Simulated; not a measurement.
Species: LaO, charge 0, doublet. LaO (SMILES [O]=[La], doublet).
B3LYP-D3(BJ)/def2-TZVP minimum from the program:
```xyz
2

La     0.0000     0.0000    -0.2366
O      0.0000     0.0000     1.6855
```
Charge 0, spin multiplicity 2.

Total energies in def2-QZVPP, 9 correlated electrons, 5 frozen orbitals. UHF or UKS for unpaired electrons; spin-orbit terms are left out. Cores are frozen in correlated methods (noble-gas shells, and filled d and f shells in the p block). Past Kr the def2 sets carry scalar-relativistic core potentials.

```csv
method,program,energy (Eh),minus CCSDT(Q) (mEh)
HF,unnamed code,-106.05959,328.47
MP2,unnamed code,-106.39084,-2.78
CCSD,unnamed code,-106.36854,19.53
CCSD(T),unnamed code,-106.38745,0.61
CCSDT(Q),unnamed code,-106.38806,0.00
```

Rough core times of the program's runs on a shared machine: CCSD(T) 4 min, CCSDT(Q) 40 min.
